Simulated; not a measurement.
Values are calculated unless marked as measured or tabulated.
The einsteinium ion Es+, configuration [Rn] 5f11 7s1. Level of theory: scalar-relativistic Kohn-Sham, PW91, spin-polarised, spherical densities, finite nucleus; open shells are filled with parallel spins first (spin-orbit coupling, left out, can overturn this in heavy ions); Fermi nuclear charge, rms radius 5.85 fm (estimated from 0.836 A^(1/3) + 0.57 fm) (a radial shooting solver on a logarithmic mesh with Libxc functionals).

Normalised radial functions P(r) = r R(r), r in bohr:

r,6s up,5f up
0.002908,0.1390,0.0000
0.004005,0.1465,0.0000
0.005515,0.1414,0.0000
0.007534,0.1169,0.0001
0.01038,0.0641,0.0002
0.01429,-0.0191,0.0008
0.01952,-0.1179,0.0022
0.02688,-0.2007,0.0065
0.03702,-0.2016,0.0181
0.05058,-0.0708,0.0455
0.06965,0.1629,0.1066
0.09592,0.3021,0.2189
0.131,0.1221,0.3736
0.1805,-0.2892,0.5103
0.2485,-0.3710,0.4791
0.3395,0.1498,0.1649
0.4675,0.5979,-0.3833
0.6439,0.1351,-0.8666
0.8867,-0.7662,-1.0067
1.211,-1.0685,-0.8313
1.668,-0.7066,-0.5364
2.297,-0.2611,-0.2848
3.138,-0.0547,-0.1283
4.322,-0.0052,-0.0446
5.952,-0.0002,-0.0108
8.131,0.0000,-0.0017
11.2,0.0000,-0.0001

6s up: eigenvalue -65.449 eV, 5 radial nodes at r = 0.0134, 0.0561, 0.145, 0.316, 0.675 bohr, <r> = 1.28 bohr, 90 % of the charge inside 1.82 bohr. 5f up: eigenvalue -12.086 eV, 1 radial node at r = 0.377 bohr, <r> = 1.15 bohr, 90 % of the charge inside 1.86 bohr.

The run behind this took 0.39 s of wall time on one thread (processor not recorded).
